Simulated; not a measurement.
Species: Po. Configuration: [Hg] 6p4. Calculated with a radial shooting solver on a logarithmic mesh with Libxc functionals: scalar-relativistic Kohn-Sham, BLYP, spin-unpolarised, spherical densities, point nucleus.

Local quantities along the radius. ELF = 1/(1 + alpha^2) is the electron localisation function; alpha = (tau - tau_W)/tau_unif compares the Pauli kinetic energy density with that of the uniform gas. tau is taken from the large components.

r (bohr),ELF,alpha
0.0006946,1.000,0.02000
0.0009489,1.000,0.02163
0.001286,0.999,0.02406
0.001743,0.999,0.02783
0.002381,0.999,0.03404
0.003227,0.998,0.04422
0.004373,0.996,0.06243
0.005975,0.990,0.09927
0.008097,0.969,0.1776
0.01106,0.879,0.3708
0.01499,0.608,0.8033
0.02032,0.351,1.360
0.02776,0.416,1.185
0.03762,0.671,0.6996
0.05139,0.727,0.6131
0.06965,0.470,1.061
0.0944,0.381,1.274
0.129,0.676,0.6927
0.1748,0.599,0.8176
0.2369,0.292,1.556
0.3236,0.653,0.7285
0.4386,0.655,0.7260
0.5992,0.322,1.452
0.812,0.564,0.8797
1.101,0.624,0.7758
1.503,0.385,1.264
2.038,0.439,1.130
2.762,0.614,0.7923
3.773,0.500,1.001
5.113,0.192,2.050
6.985,0.020,6.940
9.467,0.001,42.51

On this mesh the ELF has minima near r = 0.024, 0.081, 0.24, 0.60, 1.8 bohr, which separate the shells, and maxima near 0.044 (0.74), 0.15 (0.71), 0.38 (0.72), 0.95 (0.66), 2.8 (0.61).

Time and hardware: the calculation behind this needed 0.16 s on one thread of Arm Neoverse V2. The host was shared, so the time is rough.
